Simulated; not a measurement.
Relaxation of C₂H₄ClFSSi (10 atoms, charge 0, multiplicity 1), to a largest force component of 0.02 eV/Å in at most 40 steps.

Method: RKS PBE0-D4/STO-3G.

```xyz
10
Properties=species:S:1:pos:R:3
C -0.370 -1.228 0.790
C 0.623 -0.243 0.248
S 2.192 -0.319 0.726
Si 0.188 1.124 -0.943
F -0.827 0.469 -2.090
Cl -0.974 2.550 0.066
H 0.051 -2.127 1.110
H -1.125 -1.391 0.002
H -0.921 -0.704 1.674
H 1.246 1.819 -1.581
```

Where does it end, and by what steps?

The run converged. Limits of this set-up: minimal basis. After 13 steps the energy has fallen by 0.411 eV; H7 moved furthest, 0.41 Å.

```
step  energy less start (eV)  largest force component (eV/Å)  accepted
   0                  0.0000                           3.596       yes
   1                 -0.3526                           0.929       yes
   2                 -0.3858                           0.402       yes
   3                 -0.3958                           0.234       yes
   4                 -0.4007                           0.151       yes
   5                 -0.4042                           0.098       yes
   6                 -0.4059                           0.062       yes
   7                 -0.4040                           0.244        no
   8                 -0.4081                           0.089       yes
   9                 -0.4086                           0.096       yes
  10                 -0.4094                           0.101       yes
  11                 -0.4105                           0.059       yes
  12                 -0.4110                           0.044       yes
  13                 -0.4112                           0.014       yes
```

```xyz
10
Properties=species:S:1:pos:R:3
C -0.392 -1.123 0.809
C 0.741 -0.298 0.181
S 2.308 -0.586 0.441
Si 0.138 1.104 -0.931
F -0.743 0.541 -2.181
Cl -1.131 2.354 0.208
H -0.002 -1.915 1.462
H -1.011 -1.588 0.025
H -1.054 -0.469 1.399
H 1.229 1.929 -1.412
```

Whether the end is a true minimum wasn't checked by a vibrational analysis.

Run time: 54 s on 1 thread of Intel(R) Xeon(R) 6975P-C (Granite Rapids), with other jobs on the host, peak memory 0.2 GiB.
